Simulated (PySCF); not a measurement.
Isomers of C6H8S, mass 112.035 u with the commonest isotopes. Method used: PBE0/def2-SVPD in PySCF (dipole) on a GFN2-xTB geometry, gas phase. One conformer each, none proved a minimum here; rigid rotors.

Task: Order these by rotational constant B, largest first.
A. `[CH3:1][S:2][C:3]1=[CH:4][CH:5]=[CH:6][CH2:7]1` with C1–S2–C3–C4 1°
B. `[CH2:1]=[CH:2][CH2:3][C:4](=[S:5])[CH:6]=[CH2:7]` with C1–C2–C3–C4 -124°, C2–C3–C4–S5 -101°, C3–C4–C6–C7 -1°
C. 2,3-dimethylthiophene (`Cc1ccsc1C`)

Result: C (2384 MHz), B (1590 MHz), A (1483 MHz).

Task: Order these by rotational constant C, smallest first.
A. `[CH2:1]=[CH:2][CH2:3][C:4](=[S:5])[CH:6]=[CH2:7]` with C1–C2–C3–C4 -124°, C2–C3–C4–S5 -101°, C3–C4–C6–C7 -1°
B. `Cc1ccsc1C` (2,3-dimethylthiophene)
C. `[CH3:1][S:2][C:3]1=[CH:4][CH:5]=[CH:6][CH2:7]1` with C1–S2–C3–C4 1°

Result: A (1130 MHz), C (1189 MHz), B (1394 MHz).

Task: Order these by rotational constant A, largest first.
A. `[CH2:1]=[CH:2][CH2:3][C:4](=[S:5])[CH:6]=[CH2:7]` with C1–C2–C3–C4 -124°, C2–C3–C4–S5 -101°, C3–C4–C6–C7 -1°
B. 2,3-dimethylthiophene, `Cc1ccsc1C`
C. `[CH3:1][S:2][C:3]1=[CH:4][CH:5]=[CH:6][CH2:7]1` with C1–S2–C3–C4 1°

Result: C (5572 MHz), B (3224 MHz), A (3074 MHz).

```tsv
SMILES	point group	Ia (u·Å²)	Ib (u·Å²)	Ic (u·Å²)	κ	μa (D)	μb (D)	μc (D)
CSC1=CC=CC1	–	90.70	340.76	425.09	-0.87	0.27	0.87	0.04
C=CCC(=S)C=C	C1	164.38	317.77	447.17	-0.53	2.66	1.52	0.44
Cc1ccsc1C	–	156.75	211.96	362.45	0.08	1.07	0.02	0.04
```

Time and hardware: 3 timed runs behind this (TDDFT PBE0/def2-SVPD; inputs of 15 atoms) needed 31 to 47 s of wall time each, on one thread of various Arm Neoverse and Intel Xeon processors. The hosts were shared, so the times are rough.
